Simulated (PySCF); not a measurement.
Isomers of C8H11NO, one GFN2-xTB conformer each. Single-point energies are computed at PBE0/pcSseg-1 (PySCF, gas phase, no added dispersion term), electronic only.

| SMILES | GFN2-xTB relative energy (kJ/mol) |
| --- | --- |
| C=C[C@@H](C)Nc1ccoc1 | 0.0 |
| CCCc1cc[n+]([O-])cc1 | 6.6 |
| C#CCC(=O)N[C@H](C)C=C | 115.4 |
| CC(C)c1cc[n+]([O-])cc1 | 3.9 |

Conformers: `[CH2:1]=[CH:2][C@@H:3]([CH3:4])[NH:5][c:6]1[cH:7][cH:8][o:9][cH:10]1` with C1–C2–C3–C4 7°, C2–C3–N5–C6 165°, C3–N5–C6–C7 159°; `[CH3:1][CH2:2][CH2:3][c:4]1[cH:5][cH:6][n+:7]([O-:8])[cH:9][cH:10]1` with C1–C2–C3–C4 180°, C2–C3–C4–C5 89°; `[CH:1]#[C:2][CH2:3][C:4](=[O:5])[NH:6][C@H:7]([CH3:8])[CH:9]=[CH2:10]` with C2–C3–C4–O5 -149°, C3–C4–N6–C7 180°, C4–N6–C7–C8 -117°, N6–C7–C9–C10 129°; `[CH3:1][CH:2]([CH3:3])[c:4]1[cH:5][cH:6][n+:7]([O-:8])[cH:9][cH:10]1` with C1–C2–C4–C5 -118°.

What does PBE0/pcSseg-1 give for the same structures?

```
                SMILES  PBE0/pcSseg-1 E (Eh)  PBE0/pcSseg-1 (kJ/mol)  GFN2-xTB (kJ/mol)  point group
CC(C)c1cc[n+]([O-])cc1            -440.82448                     0.0                3.9           Cs
  CCCc1cc[n+]([O-])cc1            -440.82433                     0.4                6.6           Cs
  C=C[C@@H](C)Nc1ccoc1            -440.82051                    10.4                0.0           C1
 C#CCC(=O)N[C@H](C)C=C            -440.80239                    58.0              115.4           C1
```

GFN2-xTB puts C=C[C@@H](C)Nc1ccoc1 lowest instead; measured from each level's own lowest isomer, the values differ by up to 57.4 kJ/mol (C#CCC(=O)N[C@H](C)C=C: 115.4 against 58.0). As drawn, the lowest has an N–O linkage, which the highest lacks; the highest has an N–H bond, which the lowest lacks. Neighbours about 10 kJ/mol apart or less (CC(C)c1cc[n+]([O-])cc1 and CCCc1cc[n+]([O-])cc1; CCCc1cc[n+]([O-])cc1 and C=C[C@@H](C)Nc1ccoc1) can change places with a better method, another conformer or zero-point energy.

Which frontier levels, dipoles and rotational constants go with these structures?

```json
{"SMILES": "CC(C)c1cc[n+]([O-])cc1", "HOMO (eV, PBE0/pcSseg-1)": "-6.09", "LUMO (eV)": "-0.97", "dipole (D)": "4.68", "A, B, C (MHz)": "3430, 760.8, 718.3"}
{"SMILES": "CCCc1cc[n+]([O-])cc1", "HOMO (eV, PBE0/pcSseg-1)": "-6.08", "LUMO (eV)": "-0.97", "dipole (D)": "4.70", "A, B, C (MHz)": "4355, 627.1, 583.1"}
{"SMILES": "C=C[C@@H](C)Nc1ccoc1", "HOMO (eV, PBE0/pcSseg-1)": "-5.64", "LUMO (eV)": "0.17", "dipole (D)": "1.67", "A, B, C (MHz)": "4166, 647.4, 614.6"}
{"SMILES": "C#CCC(=O)N[C@H](C)C=C", "HOMO (eV, PBE0/pcSseg-1)": "-7.24", "LUMO (eV)": "0.05", "dipole (D)": "3.23", "A, B, C (MHz)": "1889, 817.7, 665.1"}
```

Run times: 4 timed runs behind this (PBE0/pcSseg-1 NMR shielding; inputs of 21 atoms) took 49 to 92 s of wall time each, on one thread of Arm Neoverse N1 or Intel Xeon at 2.7 GHz (where recorded). Some hosts were shared, so the times are rough.
